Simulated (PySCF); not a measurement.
A PySCF script (with the pyscf-properties extension) for the NMR shieldings of `C[Se][Si@@H]1OCC(=O)O1`, C₃H₆O₃SeSi, on a GFN2-xTB geometry:

```python
import basis_set_exchange as bse
import numpy as np
from pyscf import gto, dft
from pyscf.prop import nmr

atoms = """
C     3.152653    0.174707   -0.256526
Se    1.696642   -0.952289   -0.927198
Si    0.031737    0.207756   -0.010640
O    -0.918851   -0.710479    0.944992
C    -2.256302   -0.638689    0.564422
C    -2.354578    0.156991   -0.730185
O    -3.358640    0.376859   -1.333986
O    -1.156855    0.592076   -1.100571
H     3.142888    0.162182    0.828533
H     3.023324    1.185488   -0.629334
H     4.087922   -0.238369   -0.624566
H     0.409851    1.462692    0.620464
H    -2.844520   -0.133859    1.336603
H    -2.655950   -1.645540    0.415923
"""
names = dict.fromkeys(["C", "Se", "Si", "O", "H"], "pcSseg-1")
basis = {el: gto.basis.parse(bse.get_basis(n, elements=[el], fmt="nwchem")) for el, n in names.items()}
mol = gto.M(atom=atoms, basis=basis, charge=0, verbose=0)
mf = dft.RKS(mol, xc="PBE0")
mf.grids.level = 2
mf.grids.alignment = dft.numint.BLKSIZE   # the property module wants whole blocks of grid points
mf.conv_tol = 1e-9
mf.kernel()

calc = nmr.RKS(mf)   # GIAO
C = mf.mo_coeff
Co = C[:, mf.mo_occ > 0]
resp = mf.gen_response(singlet=True, hermi=2)
def vind(x):   # induced exchange potential for any number of trial vectors
    d = np.einsum("pi,xij,qj->xpq", C, 2 * x.reshape(-1, C.shape[1], Co.shape[1]), Co, optimize=True)
    return np.einsum("xpq,pi,qj->xij", resp(d - d.transpose(0, 2, 1)), C, Co, optimize=True).ravel()
mo1, _ = nmr.rhf.solve_mo1(calc, with_cphf=vind)
sigma = calc.kernel(mo1)
for i, s in enumerate(sigma):   # ppm
    w = np.linalg.eigvalsh((s + s.T) / 2)
    print("%2d %-2s iso %8.1f  s11 %8.1f  s22 %8.1f  s33 %8.1f" % (i, mol.atom_pure_symbol(i), w.mean(), *w))
```

Problem. What does it print?

Solution. 
```
 0 C  iso    180.7  s11    169.0  s22    178.0  s33    195.1
 1 Se iso   1990.5  s11   1839.0  s22   1896.3  s33   2236.3
 2 Si iso    319.9  s11    241.4  s22    331.2  s33    386.9
 3 O  iso    287.1  s11    245.5  s22    273.7  s33    342.2
 4 C  iso    120.6  s11     99.5  s22    103.9  s33    158.3
 5 C  iso     12.7  s11    -86.9  s22     59.4  s33     65.7
 6 O  iso   -107.1  s11   -413.7  s22   -233.0  s33    325.4
 7 O  iso    106.7  s11    -77.4  s22    174.7  s33    222.9
 8 H  iso     29.6  s11     22.3  s22     27.7  s33     38.7
 9 H  iso     29.5  s11     22.4  s22     27.5  s33     38.7
10 H  iso     29.9  s11     23.8  s22     26.6  s33     39.3
11 H  iso     25.8  s11     21.8  s22     24.3  s33     31.4
12 H  iso     27.3  s11     22.8  s22     25.9  s33     33.3
13 H  iso     27.2  s11     22.9  s22     25.9  s33     32.8
```

These numbers come from an equivalent density-fitted implementation of the same equations, which agrees with the script to about 0.01 ppm for H and up to a few tenths of a ppm for heavy atoms, so last digits may differ.

Relativistic effects, spin–orbit coupling among them, are left out; they matter for Se and for the light atoms bonded to it.

Size and cost of the density-fitted run: 197 basis functions, 48 s wall time on 1 thread of an Arm Neoverse V1, shared host; peak memory 0.82 GiB.
